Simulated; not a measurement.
Bk8+, configuration [Hg] 5f6 6p3.

Method: scalar-relativistic Kohn-Sham, exchange-only LDA, spin-polarised, spherical densities, point nucleus; open shells are filled with parallel spins first (spin-orbit coupling, left out, can overturn this in heavy ions); computed with a radial shooting solver on a logarithmic mesh with Libxc functionals.

Energy parts (eV):
total: -871747.33
kinetic: 1052986.86
electron-nucleus: -2222914.47
Hartree: 311536.66
exchange: -13356.37

Orbitals (lengths in bohr, moments of r in powers of bohr; <r^-3> diverges for s and p1/2):
| orbital | occ. | eigenvalue (eV) | <r^2> | <r> | <r^-3> |
|---|---|---|---|---|---|
| 1s up | 1 | -132389.3 | 0.0002240 | 0.01258 | - |
| 1s down | 1 | -132389.1 | 0.0002240 | 0.01258 | - |
| 2s up | 1 | -25360.73 | 0.003325 | 0.05278 | - |
| 2s down | 1 | -25360.57 | 0.003325 | 0.05278 | - |
| 2p up | 3 | -20649.15 | 0.003070 | 0.05001 | 59720 |
| 2p down | 3 | -20648.96 | 0.003070 | 0.05001 | 59720 |
| 3s up | 1 | -6595.802 | 0.02133 | 0.1364 | - |
| 3s down | 1 | -6594.756 | 0.02133 | 0.1364 | - |
| 3p up | 3 | -5305.767 | 0.02342 | 0.1420 | 14790 |
| 3p down | 3 | -5304.671 | 0.02342 | 0.1420 | 14790 |
| 3d up | 5 | -4283.285 | 0.01959 | 0.1295 | 1560 |
| 3d down | 5 | -4282.378 | 0.01959 | 0.1295 | 1561 |
| 4s up | 1 | -1815.186 | 0.09732 | 0.2937 | - |
| 4s down | 1 | -1814.311 | 0.09732 | 0.2937 | - |
| 4p up | 3 | -1395.056 | 0.1155 | 0.3190 | 4004 |
| 4p down | 3 | -1394.211 | 0.1155 | 0.3190 | 4003 |
| 4d up | 5 | -1006.373 | 0.1252 | 0.3300 | 389.0 |
| 4d down | 5 | -1005.445 | 0.1251 | 0.3299 | 389.1 |
| 4f up | 7 | -605.7552 | 0.1203 | 0.3214 | 88.94 |
| 4f down | 7 | -604.5493 | 0.1201 | 0.3212 | 88.98 |
| 5s up | 1 | -501.3649 | 0.4021 | 0.5998 | - |
| 5s down | 1 | -497.7586 | 0.3998 | 0.5982 | - |
| 5p up | 3 | -367.5627 | 0.5152 | 0.6777 | 1016 |
| 5p down | 3 | -363.1157 | 0.5110 | 0.6750 | 1027 |
| 5d up | 5 | -235.8876 | 0.6906 | 0.7810 | 83.16 |
| 5d down | 5 | -230.5249 | 0.6814 | 0.7758 | 84.65 |
| 5f up | 6 | -113.3105 | 1.226 | 1.028 | 11.49 |
| 5f down | 0 | -106.6308 | 1.208 | 1.019 | 11.89 |
| 6s up | 1 | -161.3361 | 1.709 | 1.241 | - |
| 6s down | 1 | -153.7139 | 1.711 | 1.241 | - |
| 6p up | 3 | -123.9965 | 2.334 | 1.451 | 221.7 |
| 6p down | 0 | -116.5585 | 2.379 | 1.463 | 217.1 |

The highest occupied level is 5f up at -113.31 eV. The configuration is held as typed, so some empty levels lie below it. Summed over all electrons, <r^2> = 32.75 bohr^2, which gives a Langevin (diamagnetic) susceptibility term of -25.9 x 10^-6 cm^3/mol.

The run behind this took 0.32 s of wall time on one thread (processor not recorded).
